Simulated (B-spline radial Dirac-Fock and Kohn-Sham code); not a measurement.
# Cm³⁸⁺: scattering cross sections and density moments

System: Cm³⁸⁺ in the configuration [Kr] 4d10 4f12.

Method: Dirac-Fock orbitals of the configuration average with a finite nucleus. Computed with a radial B-spline solver.

```
Sum of ⟨r⟩                          : 12.23 bohr
Sum of ⟨r²⟩                         : 3.757 bohr²
Sum of ⟨1/r⟩                        : 800.32 per bohr
Langevin diamagnetic susceptibility : -2.98 × 10⁻⁶ cm³/mol
Lamb shielding (α²/3)Σ⟨1/r⟩         : 14210 ppm
```

Coherent scattering is the Thomson cross section weighted by f₀², without anomalous dispersion; incoherent scattering is Klein-Nishina weighted by S. The Lamb formula is the non-relativistic shielding expression. Electron correlation is left out. A dash stands where the photon energy is too low for the impulse approximation behind that column.

| hν (keV) | coherent (b) | incoherent (b) | incoherent per electron (b) |
| --- | --- | --- | --- |
| 1 | 2231 | – | – |
| 8.0478 | 1856 | – | – |
| 17.4793 | 1118 | 7.174 | 0.124 |
| 30 | 597.5 | 12.24 | 0.211 |
| 50 | 301.7 | 17.10 | 0.295 |
| 100 | 102.0 | 20.81 | 0.359 |
| 200 | 31.21 | 20.36 | 0.351 |
| 1000 | 1.574 | 12.00 | 0.207 |

Incoherent scattering overtakes coherent scattering between 200 and 1000 keV.
